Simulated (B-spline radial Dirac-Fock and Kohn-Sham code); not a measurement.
## X-ray scattering factor of Ru

System: atomic ruthenium in the configuration [Kr] 4d6 5s1 5p1 (not the ground configuration).

Input of the calculation (task.json; shells as n, l, electrons):

```json
{"items": [{
  "Z": 44,
  "q": 0,
  "cfg": [[1, 0, 2], [2, 0, 2], [2, 1, 6], [3, 0, 2], [3, 1, 6], [3, 2, 10], [4, 0, 2], [4, 1, 6], [4, 2, 6], [5, 0, 1], [5, 1, 1]],
  "A": 102,
  "rrms": 4.4809,
  "do": ["scatter"],
  "s": [0.0, 0.05, 0.1, 0.15, 0.2, 0.25, 0.3, 0.35, 0.4, 0.45, 0.5, 0.6, 0.7, 0.8, 0.9, 1.0, 1.1, 1.2, 1.4, 1.6, 1.8, 2.0, 2.5, 3.0, 3.5, 4.0, 5.0, 6.0],
  "pz": [0, 0.1, 0.2, 0.3, 0.4, 0.5, 0.6, 0.8, 1.0, 1.2, 1.4, 1.6, 1.8, 2.0, 2.5, 3.0, 4.0, 5.0, 7.0, 10.0, 15.0, 20.0, 30.0, 40.0, 60.0, 100.0],
  "hv_scatter": [2000, 5000, 8047.8, 17479.3, 20000, 30000, 50000, 100000]
}]}
```

Command: `python xray_run.py task.json out`

The computed values come from a radial finite-basis atomic code: Dirac-Fock densities. f₀ is the Fourier transform of the spherical electron density, S the Waller-Hartree incoherent function, and s = sin θ/λ. The electron scattering factor follows from the Mott-Bethe formula f_e = 0.023934 Å⁻¹·(Z − f₀)/s².

```
s (Å⁻¹)      f₀       S  f_e (Å)
      0  44.000   0.000        –
   0.05  42.842   1.515   11.090
    0.1  40.362   3.950    8.708
   0.15  37.625   6.166    6.781
    0.2  34.909   8.188    5.440
   0.25  32.305  10.051    4.478
    0.3  29.892  11.774    3.752
   0.35  27.722  13.387    3.180
    0.4  25.816  14.913    2.720
   0.45  24.165  16.360    2.344
    0.5  22.741  17.718    2.035
    0.6  20.421  20.128    1.568
    0.7  18.555  22.120    1.243
    0.8  16.921  23.777    1.013
    0.9  15.406  25.209    0.845
      1  13.972  26.497    0.719
    1.1  12.627  27.680    0.621
    1.2  11.394  28.774    0.542
    1.4   9.334  30.723    0.423
    1.6   7.832  32.380    0.338
    1.8   6.802  33.779    0.275
      2   6.102  34.959    0.227
    2.5   5.041  37.197    0.149
      3   4.241  38.769    0.106
    3.5   3.490  39.912    0.079
      4   2.834  40.743    0.062
      5   1.930  41.784    0.040
      6   1.468  42.376    0.028
```

f₀ starts at the number of electrons, 44, and has fallen to half at s ≈ 0.53 Å⁻¹. The sum of ⟨r²⟩ over the electrons is 70.23 bohr². It fixes the forward electron scattering factor, f_e(0) = (a₀/3)Σ⟨r²⟩ = 12.388 Å.
